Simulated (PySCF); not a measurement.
Nd(Cp)(OCH3)2 at several levels of theory

Computed with PySCF 2.14.0 (density fitting, no spin-orbit coupling) at the geometry relaxed with PBE0:

```xyz
21
Nd(Cp)(OCH3)2 (singlet in the valence; each metal's 4f electrons, 3 of them, lie in its core potential, out of spins and levels)
Nd    0.0000   -0.0211   -0.4200
C     0.0000    1.2008    2.0637
C    -1.1486    0.3685    2.0852
C    -0.7113   -0.9742    2.0867
C     0.7113   -0.9742    2.0867
C     1.1486    0.3685    2.0852
H     0.0000    2.2923    2.0967
H    -2.1860    0.7051    2.1001
H    -1.3539   -1.8556    2.1254
H     1.3539   -1.8556    2.1254
H     2.1860    0.7051    2.1001
O     1.7716   -0.0083   -1.5645
C     2.9510    0.0044   -2.2801
H     3.0267    0.8937   -2.9365
H     3.8399    0.0140   -1.6186
H     3.0459   -0.8836   -2.9359
O    -1.7716   -0.0083   -1.5645
C    -2.9510    0.0044   -2.2801
H    -3.0459   -0.8836   -2.9359
H    -3.8399    0.0140   -1.6186
H    -3.0267    0.8937   -2.9365
```

```tsv
level	basis	state	HOMO (eV)	gap (eV)	charge on Nd1 (e)	population of f-type functions on Nd1 (polarisation alone where 4f lies in the core)	dipole about the centre of mass (D)	largest force component (eV/Å)
PBE0	Nd lcecp-1-SVP with ECP49, C def2-SVP, H def2-SVP, O def2-SVP	singlet	-6.52	5.16	1.15	0.09	0.52	0.01
revPBE	the same	singlet	-5.31	3.36	0.97	0.09	0.65	0.47
r2SCAN	the same	singlet	-5.61	3.84	1.11	0.08	0.73	0.22
```

In the lcecp rows the 4f levels are missing from HOMO and gap, and the state counts the valence alone.

Charges are Mulliken's, which hang on the basis. The relaxation used the grid (50, 194), these runs (75, 302) or, all-electron (x2c bases, spin-free X2C Hamiltonian), (99, 590).

Question: What does PBE0 with Nd lcecp-1-TZVP with ECP49, C def2-TZVP, H def2-TZVP, O def2-TZVP give here?

Answer: state singlet, HOMO (eV) -6.53, gap (eV) 5.14, charge on Nd1 (e) 1.61, population of f-type functions on Nd1 (polarisation alone where 4f lies in the core) 0.11, dipole about the centre of mass (D) 0.28, largest force component (eV/Å) 0.43. Time: 2 min on 4 threads of Arm Neoverse V1, with other jobs on the host, from free ions and atoms.

In the first row's basis the gap widens with exact exchange: 3.4 to 3.8 eV for revPBE, r2SCAN (none); 5.2 eV for PBE0 (a fixed share).

No frequency check is given that shows the relaxed geometry to be a minimum. An lcecp potential fixes the number of 4f electrons, so in runs with it no electron can move into or out of that shell.
